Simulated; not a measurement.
Starting geometry of a relaxation: ClH5O2Si2 (intended: SMILES O[Si](O)([SiH3])Cl), flat 2D drawing with 0.05 A of noise.

```xyz
10

O      0.5915    -1.9379    -0.0221
Si     0.5898     0.0709    -0.0728
O      0.5463     1.9174     0.0386
Si    -1.4400    -0.0010    -0.0910
Cl     2.5839    -0.0407     0.0375
H      1.4053    -2.3747    -0.0218
H      1.4814     2.4190     0.0137
H     -1.4312     1.4604    -0.0222
H     -1.3707    -1.4760     0.0530
H     -2.9562    -0.0374     0.0872
```
Charge 0, spin multiplicity 1.

Calculation: PBE0/def2-TZVP, restricted.

After 35 energy evaluations the energy has fallen by 199.2 kcal/mol and the intended bonds are there. The end point (Cs): first-order saddle, 120i cm⁻¹. The lowest imaginary mode moves mainly H7, H6.
Pushed off the saddle, the structure relaxes by a further 0.49 kcal/mol and now the bonds are those of the previous point (now against before: another conformation, H–O–Si–O torsions 48/149° against 84/87°). The end point (C1): minimum.

Final geometry:
Bond lengths (Å): O1–Si2 1.627, O1–H6 0.960, Si2–O3 1.638, Si2–Si4 2.333, Si2–Cl5 2.074, O3–H7 0.959, Si4–H8 1.487, Si4–H9 1.486, Si4–H10 1.485; angles (°): Si2–O1–H6 118.3, O1–Si2–O3 108.4, O1–Si2–Si4 107.6, O1–Si2–Cl5 111.0, O3–Si2–Si4 114.8, O3–Si2–Cl5 106.5, Si4–Si2–Cl5 108.6, Si2–O3–H7 117.5, Si2–Si4–H8 108.6, Si2–Si4–H9 110.3, Si2–Si4–H10 110.0, H8–Si4–H9 109.1, H8–Si4–H10 109.2, H9–Si4–H10 109.6.

Bonds are judged by distance (1.2 times the sum of covalent radii, 1.32 for bridging hydrogen, 1.5 where pieces are held stiffly; atoms across a flat four-ring of two O, N, S or halogen bridges, and doubly bridged s-block atoms, are not joined).
